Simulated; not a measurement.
# Abstraction of Br: CH2Br2 + CHBrF → CH2Br + CHBr2F

Species: CH2Br2 `BrCBr`, singlet; CHBrF `F[CH]Br`, doublet; CH2Br `[CH2]Br`, doublet; CHBr2F (dibromofluoromethane) `FC(Br)Br`, singlet. A radical takes Br: the energy is the difference in strength between two C–Br bonds in different surroundings.

Shapes, held fixed at every level: PBE0-D4/def2-TZVP. Programs: an electronic-structure code. The zero-point and thermal change to 298 K, harmonic and unscaled (PBE0-D4/def2-TZVP), is -4.6 kJ/mol.

```json
{"level": "PBE-D4/def2-TZVPP", "kind": "GGA", "ΔH(298 K) (kJ/mol)": "+1.5", "less CCSD(T)/def2-TZVPP": "+1.5", "core time (sum over the molecules)": "18 s"}
{"level": "B3LYP-D4/def2-TZVPP", "kind": "global hybrid", "ΔH(298 K) (kJ/mol)": "+2.1", "less CCSD(T)/def2-TZVPP": "+2.1", "core time (sum over the molecules)": "30 s"}
{"level": "wB97M-V/def2-TZVPP", "kind": "range-separated hybrid", "ΔH(298 K) (kJ/mol)": "-0.8", "less CCSD(T)/def2-TZVPP": "-0.8", "core time (sum over the molecules)": "83 s"}
{"level": "wB97X-V/def2-TZVPP", "kind": "range-separated hybrid", "ΔH(298 K) (kJ/mol)": "+2.3", "less CCSD(T)/def2-TZVPP": "+2.3", "core time (sum over the molecules)": "60 s"}
{"level": "MP2/def2-SVP", "kind": "perturbation theory", "ΔH(298 K) (kJ/mol)": "+2.5", "less CCSD(T)/def2-TZVPP": "+2.5", "core time (sum over the molecules)": "–"}
{"level": "CCSD(T)/def2-SVP", "kind": "coupled cluster or CI", "ΔH(298 K) (kJ/mol)": "+1.8", "less CCSD(T)/def2-TZVPP": "+1.8", "core time (sum over the molecules)": "37 s"}
{"level": "CCSD/def2-TZVPP", "kind": "coupled cluster or CI", "ΔH(298 K) (kJ/mol)": "+0.7", "less CCSD(T)/def2-TZVPP": "+0.7", "core time (sum over the molecules)": "–"}
{"level": "CCSD(T)/def2-TZVPP", "kind": "coupled cluster or CI", "ΔH(298 K) (kJ/mol)": "0.0", "less CCSD(T)/def2-TZVPP": "0.0", "core time (sum over the molecules)": "6.3 min"}
```

The highest level, CCSD(T)/def2-TZVPP, gives ΔH(298 K) = 0.0 kJ/mol; the levels span -0.8 to +2.5. That is about zero within the method's error. They disagree on the sign: 6 of 8 are positive. The column of differences is taken from that level and isn't an error. No measured value is set beside it here. Open shells run unrestricted unless RO is named. Relativity is left out for Br unless named. Correlated rows may include outer-core shells of Br, which these sets cover unevenly. Core time is wall time times threads, on shared x86 and Arm servers, and rough.

Wall-clock times with 4 to 5 atoms in the input: PBE-D4/def2-TZVPP single point (4 runs), 1.2 to 1.9 s each; B3LYP-D4/def2-TZVPP single point (4 runs), 2.1 to 3.2 s each; CCSD(T)/def2-SVP single point (4 runs), 1.6 to 4.5 s each; wB97X-V/def2-TZVPP single point (4 runs), 4.1 to 6 s each; wB97M-V/def2-TZVPP single point (4 runs), 6 to 8 s each; CCSD(T)/def2-TZVPP single point (4 runs), 11 to 59 s each; PBE0-D4/def2-TZVP vibrational analysis (4 runs), 26 to 59 s each. They ran on 2 to 4 threads of Arm Neoverse V1 (where recorded). The times give a sense of scale, and aren't a controlled comparison. Some hosts were shared, so the times are rough. The program was a development build.
